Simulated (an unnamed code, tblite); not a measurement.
Forces on BC₄ at its r2SCAN-D4/def2-SVP geometry. Total charge 0; doublet.

The xTB rows come from tblite. At PBE0-D4/def2-TZVP the charge 0 doublet is spin-contaminated (final ⟨S²⟩ up to 0.86, 0.75 for a pure state). The structure comes from a short search, and lower isomers may exist.

GFN1-xTB (tblite), largest force 3.55 eV/Å:

```xyz
5
positions Å, forces eV/Å
B    -0.524   -2.281    1.247   -0.057   -0.248    0.135
C     0.515    2.239   -1.224   -0.647   -2.814    1.538
C    -0.252   -1.094    0.598    0.303    1.317   -0.721
C     0.259    1.128   -0.617    0.702    3.054   -1.669
C     0.002    0.008   -0.004   -0.301   -1.309    0.716
```

GFN2-xTB (tblite), largest force 1.74 eV/Å:

```
B 0.084 0.367 -0.201
C -0.344 -1.496 0.818
C 0.089 0.388 -0.212
C 0.250 1.089 -0.595
C -0.080 -0.348 0.191
```

PBE0-D4/def2-TZVP (unnamed code), largest force 1.07 eV/Å:

```
B 0.161 0.700 -0.383
C -0.212 -0.921 0.503
C 0.052 0.223 -0.122
C 0.058 0.254 -0.139
C -0.059 -0.256 0.140
```

Wall times with 5 atoms in the input: PBE0-D4/def2-TZVP single point in the unnamed code, 2 s on 4 threads, on Intel Xeon Platinum 8259CL. The hosts were shared, and the unnamed code was a development build.
